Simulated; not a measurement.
Values are calculated unless marked as measured or tabulated.
Neutral radium inside a hard spherical wall (all orbitals vanish at R), configuration held at [Rn] 7s2 and not refilled when levels cross. Code: a radial shooting solver on a logarithmic mesh with Libxc functionals. Model: scalar-relativistic Kohn-Sham, PBE, spin-polarised, spherical densities, point nucleus. Eigenvalues in eV for spin up, with the zero of energy where the potential of the charges vanishes at infinity; a dash marks a level that is unbound or too diffuse for the functional's potential to be trusted. A positive occupied level is held by the wall or, in an anion where self-interaction has pushed it up, behind a barrier. The pressure on the wall is -dE/dV.

| R (bohr) | E (hartree) | kinetic (hartree) | e(5d) | e(6s) | e(6p) | e(7s) | e(6d, empty) | e(7p, empty) | pressure (GPa) |
|---|---|---|---|---|---|---|---|---|---|
| free | -24974.3111 | 28897.343 | -69.202 | -34.966 | -16.579 | -3.282 | -1.312 | -1.009 | 0 |
| 20 | -24974.3111 | 28897.343 | -69.202 | -34.966 | -16.579 | -3.282 | -1.312 | -1.006 | < 0.0001 |
| 10 | -24974.3052 | 28897.392 | -68.895 | -34.665 | -16.289 | -3.035 | -1.023 | -0.349 | 0.120 |
| 5 | -24973.8200 | 28899.564 | -63.692 | -29.944 | -11.919 | 5.445 | 4.934 | 13.783 | 47.7 |
| 4 | -24972.7768 | 28903.931 | -57.616 | -25.013 | -6.959 | 18.983 | 12.724 | 32.737 | 281 |
| 3.5 | -24971.3411 | 28909.575 | -51.569 | -20.098 | -1.391 | 34.767 | 21.417 | 53.070 | 788 |
| 3 | -24968.1195 | 28921.404 | -41.819 | -11.348 | 9.438 | 65.173 | 38.007 | 90.207 | 2500 |
| 2.5 | -24960.1148 | 28949.134 | -25.282 | 7.054 | 33.306 | 128.16 | 72.867 | 163.85 | 9460 |

Time and hardware: 8 timed runs behind this needed 0.41 to 0.49 s of wall time each (median 0.44 s), on one thread (processor not recorded).
